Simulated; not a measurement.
Hg4+, 76 electrons, occupied as [Xe] 4f14 5d8.

Calculated with a radial shooting solver on a logarithmic mesh with Libxc functionals: Dirac Kohn-Sham, LDA (Slater exchange, VWN5 correlation), spin-unpolarised, spherical densities, finite nucleus; open shells fill j = l - 1/2 first; Fermi nuclear charge, rms radius 5.4648 fm.

Energy parts (eV):
| part | energy |
|---|---|
| total | -534497.24 |
| kinetic | 616012.71 |
| electron-nucleus | -1344473.34 |
| Hartree | 203789.59 |
| exchange-correlation | -9826.20 |

Orbitals (lengths in bohr, moments of r in powers of bohr; <r^-3> diverges for s and p1/2; r(max) is where P^2 peaks; r(90%) holds 90 % of the orbital's charge):
[
 {"orbital": "1s1/2", "occ.": "2", "eigenvalue (eV)": "-82981.40", "r(90%)": "0.0304", "<r^2>": "0.0003815", "r(max)": "0.01023", "<r^-3>": "-"},
 {"orbital": "2s1/2", "occ.": "2", "eigenvalue (eV)": "-14739.79", "r(90%)": "0.109", "<r^2>": "0.005747", "r(max)": "0.05941", "<r^-3>": "-"},
 {"orbital": "2p1/2", "occ.": "2", "eigenvalue (eV)": "-14153.49", "r(90%)": "0.0951", "<r^2>": "0.004056", "r(max)": "0.04362", "<r^-3>": "-"},
 {"orbital": "2p3/2", "occ.": "4", "eigenvalue (eV)": "-12207.99", "r(90%)": "0.107", "<r^2>": "0.005242", "r(max)": "0.05112", "<r^-3>": "21420"},
 {"orbital": "3s1/2", "occ.": "2", "eigenvalue (eV)": "-3536.050", "r(90%)": "0.265", "<r^2>": "0.03731", "r(max)": "0.1672", "<r^-3>": "-"},
 {"orbital": "3p1/2", "occ.": "2", "eigenvalue (eV)": "-3270.146", "r(90%)": "0.257", "<r^2>": "0.03395", "r(max)": "0.1558", "<r^-3>": "-"},
 {"orbital": "3p3/2", "occ.": "4", "eigenvalue (eV)": "-2839.313", "r(90%)": "0.279", "<r^2>": "0.04035", "r(max)": "0.1711", "<r^-3>": "5004"},
 {"orbital": "3d3/2", "occ.": "4", "eigenvalue (eV)": "-2395.504", "r(90%)": "0.252", "<r^2>": "0.03087", "r(max)": "0.1330", "<r^-3>": "876.1"},
 {"orbital": "3d5/2", "occ.": "6", "eigenvalue (eV)": "-2303.099", "r(90%)": "0.259", "<r^2>": "0.03261", "r(max)": "0.1371", "<r^-3>": "722.9"},
 {"orbital": "4s1/2", "occ.": "2", "eigenvalue (eV)": "-816.4135", "r(90%)": "0.573", "<r^2>": "0.1803", "r(max)": "0.3764", "<r^-3>": "-"},
 {"orbital": "4p1/2", "occ.": "2", "eigenvalue (eV)": "-702.2178", "r(90%)": "0.583", "<r^2>": "0.1834", "r(max)": "0.3742", "<r^-3>": "-"},
 {"orbital": "4p3/2", "occ.": "4", "eigenvalue (eV)": "-597.9184", "r(90%)": "0.632", "<r^2>": "0.2158", "r(max)": "0.4055", "<r^-3>": "1214"},
 {"orbital": "4d3/2", "occ.": "4", "eigenvalue (eV)": "-410.3896", "r(90%)": "0.661", "<r^2>": "0.2266", "r(max)": "0.3976", "<r^-3>": "191.5"},
 {"orbital": "4d5/2", "occ.": "6", "eigenvalue (eV)": "-390.9364", "r(90%)": "0.677", "<r^2>": "0.2380", "r(max)": "0.4072", "<r^-3>": "154.3"},
 {"orbital": "4f5/2", "occ.": "6", "eigenvalue (eV)": "-149.2789", "r(90%)": "0.766", "<r^2>": "0.2764", "r(max)": "0.3636", "<r^-3>": "32.77"},
 {"orbital": "4f7/2", "occ.": "8", "eigenvalue (eV)": "-145.0756", "r(90%)": "0.776", "<r^2>": "0.2842", "r(max)": "0.3682", "<r^-3>": "31.10"},
 {"orbital": "5s1/2", "occ.": "2", "eigenvalue (eV)": "-168.4367", "r(90%)": "1.28", "<r^2>": "0.9029", "r(max)": "0.8268", "<r^-3>": "-"},
 {"orbital": "5p1/2", "occ.": "2", "eigenvalue (eV)": "-130.2983", "r(90%)": "1.39", "<r^2>": "1.044", "r(max)": "0.8699", "<r^-3>": "-"},
 {"orbital": "5p3/2", "occ.": "4", "eigenvalue (eV)": "-111.4167", "r(90%)": "1.52", "<r^2>": "1.251", "r(max)": "0.9479", "<r^-3>": "216.9"},
 {"orbital": "5d3/2", "occ.": "4", "eigenvalue (eV)": "-58.6930", "r(90%)": "1.97", "<r^2>": "1.998", "r(max)": "1.116", "<r^-3>": "22.51"},
 {"orbital": "5d5/2", "occ.": "4", "eigenvalue (eV)": "-56.4580", "r(90%)": "2.03", "<r^2>": "2.117", "r(max)": "1.148", "<r^-3>": "17.80"},
 {"orbital": "6s1/2", "occ.": "0", "eigenvalue (eV)": "-46.0910", "r(90%)": "2.97", "<r^2>": "4.906", "r(max)": "1.930", "<r^-3>": "-"},
 {"orbital": "6p1/2", "occ.": "0", "eigenvalue (eV)": "-36.5885", "r(90%)": "3.37", "<r^2>": "6.253", "r(max)": "2.164", "<r^-3>": "-"},
 {"orbital": "6p3/2", "occ.": "0", "eigenvalue (eV)": "-33.5781", "r(90%)": "3.62", "<r^2>": "7.235", "r(max)": "2.345", "<r^-3>": "35.71"}
]

The highest occupied level is 5d5/2 at -56.458 eV. The density falls to 0.001 e/bohr^3 at r = 3.07 bohr. Summed over all electrons, <r^2> = 33.88 bohr^2, which gives a Langevin (diamagnetic) susceptibility term of -26.8 x 10^-6 cm^3/mol. For comparison, the ionisation energy in NIST's Atomic Spectra Database is 61.2 eV (measured). In exact Kohn-Sham theory the highest level is minus the ionisation energy, but local and semilocal functionals leave it too shallow, through self-interaction and a potential that decays too fast; potentials with the right tail come closer. The electron density at the nucleus is 2.314e+06 e/bohr^3.

Beside tabulated values, note that spin-unpolarised runs miss the spin-polarisation part of the exchange energy of open shells.

The calculation behind this took 0.16 s of wall time on one thread (processor not recorded).
